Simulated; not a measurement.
Values are calculated unless marked as measured or tabulated.
Question: All-electron atom: Pa+ in [Rn] 5f1 6d1 7s2 (not the ground configuration). Level of theory: scalar-relativistic Kohn-Sham, PBE, spin-polarised, spherical densities, finite nucleus; open shells are filled with parallel spins first (spin-orbit coupling, left out, can overturn this in heavy ions); Fermi nuclear charge, rms radius 5.6995 fm (a radial shooting solver on a logarithmic mesh with Libxc functionals). Some entries of the table are withheld. Estimate them.

| orbital | occ. | eigenvalue (eV) | <r^2> (bohr^2) | r(max) (bohr) |
|---|---|---|---|---|
| 1s down | 1 | -112900.2 | 0.0002701 | 0.008291 |
| 1s up | 1 | -112900.2 | 0.0002701 | 0.008291 |
| 2s up | 1 | -21033.56 | 0.004041 | 0.04913 |
| 2s down | 1 | -21033.55 | 0.004041 | 0.04913 |
| 2p up | 3 | -17553.50 | 0.003591 | 0.04184 |
| 2p down | 3 | -17553.48 | 0.003591 | 0.04184 |
| 3s up | 1 | -5299.628 | 0.02588 | 0.1390 |
| 3s down | 1 | -5299.537 | 0.02588 | 0.1390 |
| 3p up | 3 | -4330.181 | 0.02763 | 0.1414 |
| 3p down | 3 | -4330.086 | 0.02762 | 0.1414 |
| 3d up | 5 | -3471.810 | 0.02299 | 0.1156 |
| 3d down | 5 | -3471.731 | 0.02299 | 0.1156 |
| 4s up | 1 | -1349.252 | 0.1199 | 0.3097 |
| 4s down | 1 | -1349.182 | 0.1199 | 0.3097 |
| 4p up | 3 | -1032.210 | 0.1395 | 0.3304 |
| 4p down | 3 | -1032.150 | 0.1395 | 0.3304 |
| 4d up | 5 | -707.2982 | 0.1526 | 0.3337 |
| 4d down | 5 | -707.2323 | 0.1526 | 0.3337 |
| 4f up | 7 | -361.1807 | 0.1538 | 0.2908 |
| 4f down | 7 | -361.0824 | 0.1538 | 0.2908 |
| 5s up | 1 | -306.4616 | 0.5198 | 0.6465 |
| 5s down | 1 | -306.1212 | 0.5193 | 0.6463 |
| 5p up | 3 | -209.1302 | 0.6604 | 0.7178 |
| 5p down | 3 | -208.6855 | 0.6596 | 0.7175 |
| 5d up | 5 | -105.1086 | 0.9270 | 0.8143 |
| 5d down | 5 | -104.5409 | 0.9250 | 0.8137 |
| 6s up | 1 | -56.1863 | 2.481 | 1.376 |
| 6s down | 1 | -55.3689 | 2.476 | 1.374 |
| 6p up | 3 | -32.1925 | 3.694 | 1.631 |
| 6p down | 3 | -31.3249 | 3.694 | 1.629 |
| 5f up | 1 | -12.9848 | 2.588 | 1.091 |
| 5f down | 0 | -12.2079 | 2.586 | 1.088 |
| 7s up | 1 | -10.5249 | (1) | 3.256 |
| 6d up | 1 | -10.0368 | 8.744 | 2.276 |
| 7s down | 1 | -9.9943 | (2) | 3.296 |
| 6d down | 0 | -9.2784 | 9.109 | 2.287 |

Answer: 
(1) 7s up <r^2> (bohr^2): 14.58
(2) 7s down <r^2> (bohr^2): 15.11

The run behind this needed 0.35 s on one thread (processor not recorded).
